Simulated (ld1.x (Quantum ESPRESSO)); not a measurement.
## Building the RRKJ potential for Nd (Z = 60) (PBE, scalar-relativistic).

ld1.x (Quantum ESPRESSO) 7.5 input, shortened:

```
&input
   title='Nd', zed=60., rel=1, dft='PBE', iswitch=3,
   config='[Xe] 4f4 5d0 6s1.5 6p0'
 /
 &inputp
   pseudotype=2, tm=.false., rho0=0.02, lloc=0,
   nlcc=.true., new_core_ps=.true., rcore=1.05
 /
4
5P  2  1   6.00   0.00  1.85  1.85  0.0
5D  3  2   0.00   0.00  2.50  2.50  0.0
4F  4  3   4.00   0.00  1.60  1.60  0.0
6S  1  0   1.50   0.00  3.55  3.55  0.0
 &test
   configts(1)='4f4 5p6 5d0 6s1.5 6p0'
 /
```

All-electron outer shells of the reference configuration (PBE, scalar-relativistic, ld1.x):

```
shell  level (eV)  outermost node (bohr)  outermost maximum (bohr)
   4d     -119.47                   0.29                      0.62
   5s      -43.30                   0.72                      1.32
   5p      -24.93                   0.77                      1.50
   6s       -5.78                   1.77                      3.69
   4f       -4.56                      –                      0.67
   5d       -4.49                   0.88                      2.21
   6p       -3.16                   2.12                      4.74
```

(1) Is a potential produced?

Results:

(1) No. ld1.x (Quantum ESPRESSO) 7.5 stopped with "compute_phi: phi has nodes before r_c": the RRKJ expansion in Bessel functions gave a pseudo-wave with a node inside its radius. Before that it printed "This function has    1 nodes for 0 < r <    1.832".

Cost: the run behind this lasted 0.66 s of wall time on one thread (processor not recorded).
